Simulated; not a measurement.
Results of a calculation; reference values are marked as such.
All-electron atom: the lanthanum ion La41+ in [Ne] 3s2 3p4.

Code: a radial shooting solver on a logarithmic mesh with Libxc functionals. Model: scalar-relativistic Kohn-Sham, PBE, spin-polarised, spherical densities, point nucleus; open shells are filled with parallel spins first (spin-orbit coupling, left out, can overturn this in heavy ions).

Energy parts (eV):
total: -190928.57
kinetic: 204003.90
electron-nucleus: -417096.49
Hartree: 25441.02
exchange-correlation: -3276.99

Orbitals (lengths in bohr, moments of r in powers of bohr; <r^-3> diverges for s and p1/2; r(90%) holds 90 % of the orbital's charge):
[
 {"orbital": "1s up", "occ.": "1", "eigenvalue (eV)": "-41248.29", "<r^-3>": "-", "r(90%)": "0.0452"},
 {"orbital": "1s down", "occ.": "1", "eigenvalue (eV)": "-41243.19", "<r^-3>": "-", "r(90%)": "0.0452"},
 {"orbital": "2s up", "occ.": "1", "eigenvalue (eV)": "-8569.119", "<r^-3>": "-", "r(90%)": "0.164"},
 {"orbital": "2s down", "occ.": "1", "eigenvalue (eV)": "-8565.558", "<r^-3>": "-", "r(90%)": "0.164"},
 {"orbital": "2p up", "occ.": "3", "eigenvalue (eV)": "-7951.708", "<r^-3>": "7662", "r(90%)": "0.151"},
 {"orbital": "2p down", "occ.": "3", "eigenvalue (eV)": "-7946.479", "<r^-3>": "7658", "r(90%)": "0.151"},
 {"orbital": "3s up", "occ.": "1", "eigenvalue (eV)": "-3322.526", "<r^-3>": "-", "r(90%)": "0.376"},
 {"orbital": "3s down", "occ.": "1", "eigenvalue (eV)": "-3307.098", "<r^-3>": "-", "r(90%)": "0.377"},
 {"orbital": "3p up", "occ.": "3", "eigenvalue (eV)": "-3130.407", "<r^-3>": "1941", "r(90%)": "0.373"},
 {"orbital": "3p down", "occ.": "1", "eigenvalue (eV)": "-3114.900", "<r^-3>": "1939", "r(90%)": "0.373"}
]

The highest occupied level is 3p down at -3114.9 eV. The density falls to 0.001 e/bohr^3 at r = 0.74 bohr. Summed over all electrons, <r^2> = 0.5372 bohr^2, which gives a Langevin (diamagnetic) susceptibility term of -0.425 x 10^-6 cm^3/mol. For comparison, the ionisation energy in NIST's Atomic Spectra Database is 3133 eV (theoretical). In exact Kohn-Sham theory the highest level is minus the ionisation energy, but local and semilocal functionals leave it too shallow, through self-interaction and a potential that decays too fast; potentials with the right tail come closer.

Time and hardware: the run behind this took 0.15 s of wall time on one thread (processor not recorded).
